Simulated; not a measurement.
Molecular dynamics of Ge2H6

Input file:

```yaml
crystal:
  periodic: [false, false, false]
  atoms:
    - { symbol: Ge, position_ang: [0.006341, 0.010457, 0.004587] }
    - { symbol: H, position_ang: [0.089841, -0.003267, 1.540791] }
    - { symbol: H, position_ang: [1.436785, 0.0759, -0.558108] }
    - { symbol: H, position_ang: [-0.743725, 1.281939, -0.428803] }
    - { symbol: Ge, position_ang: [-1.136734, -1.969539, -0.803672] }
    - { symbol: H, position_ang: [-1.903734, -2.655285, 0.340245] }
    - { symbol: H, position_ang: [-2.142019, -1.599852, -1.908129] }
    - { symbol: H, position_ang: [-0.128356, -2.976653, -1.38331] }
basis:
  gaussian: { orbitals: def2-mTZVP }
hamiltonian:
  xc: pbe0
  dispersion: d4
md:
  timestep: 0.5
  n_steps: 150
  ensemble: nve
  temperature: 1000.0
  initial_velocities: maxwell_boltzmann
  seed: 641426
```

Command:

```bash
$ dft run input.yaml --threads 1 --pin off --max-ram 2048MiB --backend cpu --events-out ev --progress --plain --runs-dir out
```

It starts from a relaxed structure.

Output, in part (step lines, the closing report, with atoms numbered from 0):

```
md step     0: t =     0.00 fs  T =  1000.0 K  F+E_penalty+E_count = -113119.50421902 eV  E_kin = 0.775560 eV  conserved = -113118.72865903 eV  (21 SCF iters)
[... lines left out ...]
Total energy: -113119.16998353 eV, -4157.0528219674 hartree
Atom 0 at    -0.002459    -0.005541     0.007316 Å, force    -1.558290     0.168511    -0.903143 eV/Å
Atom 1 at    -0.829351     0.748442     1.051101 Å, force     0.051208     0.010904     0.091938 eV/Å
Atom 2 at     1.344021    -0.319483     0.414839 Å, force     1.832126    -0.325004     0.788091 eV/Å
Atom 3 at     0.090947     0.782122    -1.280333 Å, force     0.092530     0.654131    -0.270936 eV/Å
Atom 4 at    -1.126239    -1.955851    -0.802502 Å, force     0.901524    -0.142039    -0.904081 eV/Å
Atom 5 at    -0.840426    -3.026853     0.240686 Å, force    -0.079649    -0.537606    -0.098431 eV/Å
Atom 6 at    -2.563977    -1.563661    -0.766395 Å, force    -0.980103    -0.025015    -0.088621 eV/Å
Atom 7 at    -0.714574    -2.331323    -2.338137 Å, force    -0.259347     0.196118     1.385183 eV/Å
Dipole moment:     0.016065    -0.015141     0.055847 e Å
```

The steps, from the saved trajectory:

```csv
time (fs),T (K),potential energy less start (eV),conserved less start (meV/atom)
0,1000,0.000,0.00
2.5,721,0.218,0.20
5,477,0.407,0.26
7.5,496,0.392,0.13
10,352,0.504,0.17
12.5,265,0.573,0.34
15,639,0.280,0.06
17.5,715,0.222,0.13
20,601,0.311,0.25
22.5,654,0.270,0.13
25,536,0.361,0.11
27.5,246,0.587,0.33
30,423,0.449,0.15
32.5,572,0.333,0.08
35,471,0.413,0.28
37.5,663,0.262,0.16
40,802,0.154,0.06
42.5,550,0.351,0.21
45,405,0.464,0.25
47.5,465,0.416,0.09
50,320,0.530,0.29
52.5,486,0.400,0.22
55,795,0.160,0.08
57.5,773,0.178,0.14
60,678,0.252,0.26
62.5,791,0.163,0.03
65,497,0.391,0.20
67.5,286,0.556,0.31
70,516,0.377,0.13
72.5,610,0.303,0.12
75,572,0.334,0.30
```

All steps were run. The conserved energy stayed within 0.35 meV per atom of its start (net change 0.3 meV per atom), so the integration is sound. Over the second half the temperature averaged 0.57 of the 1000 K drawn at the start: a run that starts near a minimum puts about half its kinetic energy into the potential. A run of 0.075 ps of so small a system gives no equilibrium averages.

The same pairs are bonded in the first frame and the last. Pairs count as bonded within 1.25 times the sum of covalent radii (0.12 Å more for H–H).

Last frame:

```xyz
8
Properties=species:S:1:pos:R:3
Ge -0.003 -0.005 0.007
H -0.829 0.748 1.051
H 1.344 -0.320 0.415
H 0.091 0.782 -1.280
Ge -1.126 -1.956 -0.802
H -0.840 -3.027 0.241
H -2.564 -1.564 -0.766
H -0.715 -2.331 -2.338
```

The run took 10 min on 1 thread of Arm Neoverse V1, with other jobs on the host, peak memory 0.19 GiB.
